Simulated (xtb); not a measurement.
Relaxation of C2H10Ge2 (intended: SMILES [CH3][GeH2][GeH2][CH3]; torsions set: C1-Ge2-Ge3-C4 = 180 deg, H5-C1-Ge2-Ge3 = -60 deg, Ge2-Ge3-C4-H12 = -60 deg). Method: GFN2-xTB in xtb.

```bash
xtb start.xyz --gfn 2 --chrg 0 --uhf 0 --ohess vtight --cycles 600 --iterations 500
```

```xyz
14

C     -2.075121     0.647526    -1.412189
Ge    -0.658107     0.990443    -0.126647
Ge     0.659300    -0.989785     0.125197
C      2.076284    -0.646934     1.410670
H     -1.627669     0.368338    -2.388101
H     -2.692391     1.561012    -1.534497
H     -2.711264    -0.184053    -1.045672
H      0.236351     2.149493    -0.634914
H     -1.283735     1.370159     1.239418
H     -0.237374    -2.142774     0.643203
H      1.279078    -1.379785    -1.240804
H      2.713861     0.183379     1.043698
H      2.692242    -1.561059     1.534754
H      1.628447    -0.365942     2.385912
```

Output:

```
   -------------------------------------------------
          |                Calculation Setup                |
           -------------------------------------------------

          program call               : xtb start.xyz --gfn 2 --chrg 0 --uhf 0 --ohess vtight --cycles 600 --iterations 500
          coordinate file            : start.xyz


           -------------------------------------------------
          |                 G F N 2 - x T B                 |
           -------------------------------------------------

        Reference                      10.1021/acs.jctc.8b01176
      * Hamiltonian:
        H0-scaling (s, p, d)           1.850000    2.230000    2.230000
        zeta-weighting                 0.500000
      * Dispersion:
        s8                             2.700000
        a1                             0.520000
        a2                             5.000000
        s9                             5.000000
      * Repulsion:
        kExp                           1.500000    1.000000
        rExp                           1.000000
      * Coulomb:
        alpha                          2.000000
        third order                    shell-resolved
        anisotropic                    true
        a3                             3.000000
        a5                             4.000000
        cn-shift                       1.200000
        cn-exp                         4.000000
        max-rad                        5.000000


          ...................................................
          :                      SETUP                      :
          :.................................................:
          :  # basis functions                  38          :
          :  # atomic orbitals                  36          :
          :  # shells                           20          :
          :  # electrons                        26          :
          :  max. iterations                   500          :
          :  Hamiltonian                  GFN2-xTB          :
          :  restarted?                      false          :
          :  GBSA solvation                  false          :
          :  PC potential                    false          :
          :  electronic temp.          300.0000000     K    :
          :  accuracy                    1.0000000          :
          :  -> integral cutoff          0.2500000E+02      :
          :  -> integral neglect         0.1000000E-07      :
          :  -> SCF convergence          0.1000000E-05 Eh   :
          :  -> wf. convergence          0.1000000E-03 e    :
          :  Broyden damping             0.4000000          :
          :  net charge                          0          :
          :  unpaired electrons                  0          :
          ...................................................

 iter      E             dE          RMSdq      gap      omega  full diag
   1    -13.2503042 -0.132503E+02  0.595E+00    6.22       0.0  T
   2    -13.2873459 -0.370416E-01  0.507E+00    6.55       1.0  T
   3    -13.3338348 -0.464890E-01  0.244E+00    6.40       1.0  T
   4    -13.3325374  0.129744E-02  0.630E-01    6.40       1.0  T
   5    -13.3349560 -0.241867E-02  0.309E-01    6.35       1.0  T
   6    -13.3350461 -0.900455E-04  0.295E-02    6.35       1.0  T
   7    -13.3350475 -0.143209E-05  0.121E-02    6.35       2.2  T
   8    -13.3350475  0.308877E-07  0.960E-03    6.35       2.8  T
   9    -13.3350477 -0.228472E-06  0.110E-03    6.35      24.3  T
  10    -13.3350477 -0.112395E-08  0.342E-04    6.35      78.2  T
  11    -13.3350477 -0.127145E-09  0.183E-04    6.35     145.8  T

   *** convergence criteria satisfied after 11 iterations ***

         #    Occupation            Energy/Eh            Energy/eV
      -------------------------------------------------------------
         1        2.0000           -0.6265283             -17.0487
       ...           ...                  ...                  ...
         7        2.0000           -0.4751235             -12.9288
         8        2.0000           -0.4742476             -12.9049
         9        2.0000           -0.4334792             -11.7956
        10        2.0000           -0.4259903             -11.5918
        11        2.0000           -0.4254898             -11.5782
        12        2.0000           -0.4155969             -11.3090
        13        2.0000           -0.3804068             -10.3514 (HOMO)
        14                         -0.1469398              -3.9984 (LUMO)
        15                         -0.1352481              -3.6803
        16                         -0.1037314              -2.8227
        17                         -0.0833008              -2.2667
        18                         -0.0600119              -1.6330
       ...                                ...                  ...
        36                          1.6695441              45.4306
[...]
           -------------------------------------------------

      molecular mass/u    :      179.3559796
   center of mass at/Å    :       -0.0005768      -0.0002083       0.0006743
  moments of inertia/u·Å² :        0.7571692E+02   0.3981714E+03   0.4563564E+03
rotational constants/cm⁻¹ :        0.2226402E+00   0.4233763E-01   0.3693962E-01

 * 13 selected distances

     #   Z          #   Z                                           value/Å
     1   6 C        2  32 Ge                                      1.9700224
     2  32 Ge       3  32 Ge                                      2.3959933 (max)
     3  32 Ge       4   6 C                                       1.9700331
     1   6 C        5   1 H                                       1.0872210
     1   6 C        6   1 H                                       1.0866063 (min)
     1   6 C        7   1 H                                       1.0872192
     2  32 Ge       8   1 H                                       1.5121252
     2  32 Ge       9   1 H                                       1.5120946
     3  32 Ge      10   1 H                                       1.5121377
     3  32 Ge      11   1 H                                       1.5121350
     4   6 C       12   1 H                                       1.0872222
     4   6 C       13   1 H                                       1.0866100
     4   6 C       14   1 H                                       1.0872169

 * 4 distinct bonds (by element types)

   Z      Z             #   av. dist./Å        max./Å        min./Å
   1 H    6 C           6     1.0870159     1.0872222     1.0866063
   1 H   32 Ge          4     1.5121231     1.5121377     1.5120946
   6 C   32 Ge          2     1.9700278     1.9700331     1.9700224
  32 Ge  32 Ge          1     2.3959933     2.3959933     2.3959933

           -------------------------------------------------
          |               Frequency Printout                |
           -------------------------------------------------
 projected vibrational frequencies (cm⁻¹)
eigval :       -0.00    -0.00    -0.00    -0.00     0.00     0.00
eigval :       10.88    80.85   115.32   126.26   135.16   254.40
eigval :      291.59   371.69   544.30   571.04   581.65   590.44
eigval :      609.79   664.95   778.21   821.38   825.05   825.73
eigval :      855.71   875.87  1322.37  1322.69  1458.17  1458.88
eigval :     1459.04  1459.89  1862.41  1890.53  1933.31  1949.13
eigval :     3009.38  3009.43  3009.78  3011.85  3015.52  3016.29
 reduced masses (amu)
   1: 32.79   2: 49.74   3: 59.72   4: 56.16   5: 55.37   6: 33.07   7: 15.99   8: 17.70
   9:  1.36  10:  4.03  11: 31.43  12: 67.94  13:  3.03  14:  8.88  15:  1.15  16:  8.38
Molecule has the following symmetry elements: (i) (C2) (sigma)
It seems to be the C2h point group
  17: 21.51  18: 14.81  19:  2.19  20:  3.25  21:  4.27  22:  3.53  23:  3.99  24:  4.05
  25:  1.97  26:  2.01  27:  2.73  28:  2.73  29:  1.60  30:  1.58  31:  1.61  32:  1.60
  33:  1.68  34:  1.67  35:  2.01  36:  2.14  37:  1.97  38:  1.97  39:  1.38  40:  1.49
  41:  1.85  42:  1.74
 IR intensities (km·mol⁻¹)
   1:  0.00   2:  0.00   3:  0.00   4:  0.00   5:  0.00   6:  0.00   7:  1.43   8:  0.64
   9:  0.81  10:  0.00  11:  0.00  12:  0.00  13: 35.93  14:  0.00  15:  1.74  16:621.84
  17:  0.00  18: 24.34  19:  0.00  20:  0.00  21:639.39  22:  0.00  23:167.72  24:  0.04
  25:315.17  26:  0.00  27:  0.00  28:  4.88  29:  0.00  30:  1.34  31:  0.53  32:  0.00
  33:  0.00  34:768.71  35:  0.04  36:******  37: 63.07  38:  0.01  39:  0.11  40: 34.09
  41:  0.03  42: 43.03
 Raman intensities (Ä⁴*amu⁻¹)
   1:  0.00   2:  0.00   3:  0.00   4:  0.00   5:  0.00   6:  0.00   7:  0.00   8:  0.00
   9:  0.00  10:  0.00  11:  0.00  12:  0.00  13:  0.00  14:  0.00  15:  0.00  16:  0.00
  17:  0.00  18:  0.00  19:  0.00  20:  0.00  21:  0.00  22:  0.00  23:  0.00  24:  0.00
  25:  0.00  26:  0.00  27:  0.00  28:  0.00  29:  0.00  30:  0.00  31:  0.00  32:  0.00
  33:  0.00  34:  0.00  35:  0.00  36:  0.00  37:  0.00  38:  0.00  39:  0.00  40:  0.00
  41:  0.00  42:  0.00
 output can be read by thermo (or use thermo option).
 writing <g98.out> molden fake output.
 recommended (thermochemical) frequency scaling factor: 1.0
           -------------------------------------------------
          |             Thermodynamic Functions             |
           -------------------------------------------------

c2h symmetry found (for desy threshold:  0.10E+00) used in thermo

          ...................................................
          :                      SETUP                      :
          :.................................................:
          :  # frequencies                          36      :
          :  # imaginary freq.                       0      :
          :  linear?                             false      :
          :  only rotor calc.                    false      :
          :  symmetry                              c2h      :
          :  rotational number                       2      :
          :  scaling factor                  1.0000000      :
          :  rotor cutoff                   50.0000000 cm⁻¹ :
          :  imag. cutoff                  -20.0000000 cm⁻¹ :
          :.................................................:

    mode    ω/cm⁻¹     T·S(HO)/kcal·mol⁻¹    T·S(FR)/kcal·mol⁻¹   T·S(vib)
   ------------------------------------------------------------------------
       1     10.88    -2.33867 (  0.22%)    -1.50694 ( 99.78%)    -1.50880
       2     80.85    -1.15384 ( 87.24%)    -0.91397 ( 12.76%)    -1.12324
       3    115.32    -0.94730 ( 96.59%)    -0.80884 (  3.41%)    -0.94258
       4    126.26    -0.89513 ( 97.60%)    -0.78202 (  2.40%)    -0.89242
       5    135.16    -0.85607 ( 98.16%)    -0.76184 (  1.84%)    -0.85434
       6    254.40    -0.50682 ( 99.85%)    -0.57453 (  0.15%)    -0.50692
       7    291.59    -0.43670 ( 99.91%)    -0.53412 (  0.09%)    -0.43678
   ------------------------------------------------------------------------

   temp. (K)  partition function   enthalpy   heat capacity  entropy
                                   cal/mol     cal/K/mol   cal/K/mol   J/K/mol
 298.15  VIB  0.235E+04             4053.517     24.106     26.103
         ROT  0.142E+06              888.752      2.981     26.552
         INT  0.333E+09             4942.269     27.087     52.656
         TR   0.232E+28             1481.254      4.968     41.441
         TOT                        6423.5231    32.0553    94.0964   393.6992

       T/K    H(0)-H(T)+PV         H(T)/Eh          T*S/Eh         G(T)/Eh
   ------------------------------------------------------------------------
    298.15    0.102365E-01    0.110747E+00    0.447082E-01    0.660387E-01
   ------------------------------------------------------------------------

         :::::::::::::::::::::::::::::::::::::::::::::::::::::
         ::                  THERMODYNAMIC                  ::
         :::::::::::::::::::::::::::::::::::::::::::::::::::::
         :: total free energy         -13.152517844746 Eh   ::
         ::.................................................::
         :: total energy              -13.218556548857 Eh   ::
         :: zero point energy           0.100510390811 Eh   ::
         :: G(RRHO) w/o ZPVE           -0.034471686699 Eh   ::
         :: G(RRHO) contrib.            0.066038704112 Eh   ::
         :::::::::::::::::::::::::::::::::::::::::::::::::::::

optimized geometry written to: xtbopt.xyz


           -------------------------------------------------
          | TOTAL ENERGY              -13.218556548857 Eh   |
          | TOTAL ENTHALPY            -13.107809622332 Eh   |
          | TOTAL FREE ENERGY         -13.152517844746 Eh   |
          | GRADIENT NORM               0.000046902272 Eh/α |
          | HOMO-LUMO GAP               6.359351655081 eV   |
           -------------------------------------------------
```

Outcome: the intended bonds are there; very flat minimum (lowest mode 11 cm⁻¹; its symmetry is not resolved). Bonds are judged by distance (1.2 times the sum of covalent radii, 1.32 for bridging hydrogen, 1.5 where pieces are held stiffly; atoms across a flat four-ring of two O, N, S or halogen bridges, and doubly bridged s-block atoms, are not joined).
